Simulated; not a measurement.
Fl, 114 electrons, occupied as [Rn] 5f14 6d10 7s1 7p3 (a chosen configuration; the ground configuration is not known). Method: scalar-relativistic Kohn-Sham, PBE, spin-unpolarised, spherical densities, finite nucleus; Fermi nuclear charge, rms radius 6.1 fm (estimated from 0.836 A^(1/3) + 0.57 fm); computed with a radial shooting solver on a logarithmic mesh with Libxc functionals.

Normalised radial functions P(r) = r R(r), r in bohr:

r	6p	7p
0.0009876	0.0068	0.0019
0.00136	0.0110	0.0030
0.001873	0.0176	0.0049
0.0026	0.0283	0.0079
0.003581	0.0446	0.0124
0.004931	0.0689	0.0192
0.006845	0.1046	0.0291
0.009427	0.1503	0.0418
0.01298	0.2019	0.0561
0.01802	0.2437	0.0678
0.02482	0.2405	0.0668
0.03418	0.1501	0.0416
0.04744	-0.0510	-0.0144
0.06534	-0.2734	-0.0761
0.08998	-0.3152	-0.0874
0.1249	-0.0016	0.0004
0.172	0.4079	0.1137
0.2369	0.3130	0.0843
0.3288	-0.3692	-0.1066
0.4528	-0.6141	-0.1622
0.6236	0.1554	0.0691
0.8588	1.0282	0.2735
1.192	1.0586	0.1167
1.642	0.5456	-0.2707
2.261	0.1544	-0.5583
3.139	0.0212	-0.5886
4.322	0.0013	-0.4223
5.952	0.0000	-0.2119
8.263	0.0000	-0.0686
11.38	0.0000	-0.0132

6p: eigenvalue -79.852 eV, 4 radial nodes at r = 0.0442, 0.125, 0.279, 0.594 bohr, <r> = 1.10 bohr, 90 % of the charge inside 1.57 bohr. 7p: eigenvalue -4.058 eV, 5 radial nodes at r = 0.0441, 0.125, 0.277, 0.578, 1.32 bohr, <r> = 3.40 bohr, 90 % of the charge inside 5.14 bohr.

Time and hardware: the run behind this needed 0.21 s (wall time) on one thread (processor not recorded).
